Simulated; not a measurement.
Values are calculated unless marked as measured or tabulated.
Neutral dubnium, configuration [Hg] 5f14 6p5 6d3 7s2 7p1 (not the ground configuration). Level of theory: scalar-relativistic Kohn-Sham, exchange-only LDA, spin-polarised, spherical densities, point nucleus; open shells are filled with parallel spins first (spin-orbit coupling, left out, can overturn this in heavy ions) (a radial shooting solver on a logarithmic mesh with Libxc functionals).

Normalised radial functions P(r) = r R(r), r in bohr:

r	5f up	7p up	7p down
0.002579	0.0000	0.0045	0.0037
0.003609	0.0000	0.0074	0.0060
0.005051	0.0000	0.0120	0.0097
0.007124	0.0001	0.0190	0.0154
0.00997	0.0003	0.0285	0.0231
0.01395	0.0011	0.0398	0.0322
0.01952	0.0036	0.0496	0.0402
0.02732	0.0109	0.0505	0.0409
0.03823	0.0312	0.0319	0.0258
0.05392	0.0830	-0.0124	-0.0100
0.07546	0.1908	-0.0602	-0.0488
0.1056	0.3710	-0.0617	-0.0500
0.1478	0.5715	0.0150	0.0122
0.2068	0.6153	0.0943	0.0764
0.2916	0.2726	0.0355	0.0287
0.4081	-0.4112	-0.1122	-0.0909
0.5711	-1.0177	-0.0995	-0.0804
0.7991	-1.1336	0.1099	0.0893
1.118	-0.8272	0.2285	0.1844
1.577	-0.4243	0.0636	0.0504
2.207	-0.1581	-0.2523	-0.2047
3.089	-0.0399	-0.4802	-0.4041
4.322	-0.0061	-0.4955	-0.4531
6.048	-0.0005	-0.3454	-0.3668
8.532	0.0000	-0.1587	-0.2251
11.94	0.0000	-0.0458	-0.1092
16.71	0.0000	-0.0073	-0.0406

5f up: eigenvalue -27.956 eV, 1 radial node at r = 0.338 bohr, <r> = 0.899 bohr, 90 % of the charge inside 1.40 bohr. 7p up: eigenvalue -2.043 eV, 5 radial nodes at r = 0.0497, 0.141, 0.316, 0.680, 1.70 bohr, <r> = 4.63 bohr, 90 % of the charge inside 7.03 bohr. 7p down (empty): eigenvalue -0.493 eV, 5 radial nodes at r = 0.0497, 0.141, 0.316, 0.680, 1.69 bohr, <r> = 5.58 bohr, 90 % of the charge inside 8.96 bohr.

Run time: the run behind this needed 0.45 s on one thread (processor not recorded).
